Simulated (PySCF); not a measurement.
**Shifts of the heteroatoms**

Bonds (- single, = double, # triple, : aromatic): C1-O2, O2-C3, C3-Si4, Si4-C5, C5-O6, O6-C7, C7-Si4. C1 carries H8, H9, H10; C3 carries H11, H12; Si4 carries H13; C5 carries H14, H15; C7 carries H16, H17. H14, H17 are cis to C3 on the ring; H15, H16 are trans to C3 on the ring.

PySCF 2.14 calculation with shielding tensors at PBE0/pcSseg-1 (GIAO) and structure optimised with GFN2-xTB; one conformer, one averaged value for each set of equivalent atoms, in vacuum, non-relativistic.

**Question.** Predict the ²⁹Si NMR data.

**Answer.** 
```
atoms                                     environment  σ (ppm)  δ (ppm)
  Si4  silicon bonded to 3 C, H, in a 4-membered ring    349.5     -7.3
```

Shieldings were converted by a linear fit to measured shifts: ²⁹Si (scatter 8.9 ppm rms, 25.8 ppm with the 6 outliers that the fit left out vs TMS, solution or neat liquid). Occasional misses reach two or three times the rms, and more in compound classes unlike the fitted ones.

On a 400 MHz spectrometer ²⁹Si resonates near 79.5 MHz, so 1 ppm is 79.5 Hz.

**Question.** Where does ¹⁷O resonate?

**Answer.** 
| atoms | environment | σ (ppm) | δ (ppm) |
| --- | --- | --- | --- |
| O6 | ether oxygen | 323.2 | -27.7 |
| O2 | ether oxygen | 335.8 | -39.1 |

Shieldings were converted by a linear fit to measured shifts: ¹⁷O (scatter 10.7 ppm rms, 12.2 ppm with the 3 outliers that the fit left out vs liquid water, solution or neat liquid). Occasional misses reach two or three times the rms, and more in compound classes unlike the fitted ones.

On a 300 MHz spectrometer ¹⁷O resonates near 40.7 MHz, so 1 ppm is 40.7 Hz.

Time and hardware: the PBE0/pcSseg-1 NMR shielding run behind this (17 atoms in its input) took 60 s (wall time) on one thread of Intel Xeon at 2.5 GHz, with a peak memory of 0.8 GiB. The host was shared, so the time is rough.
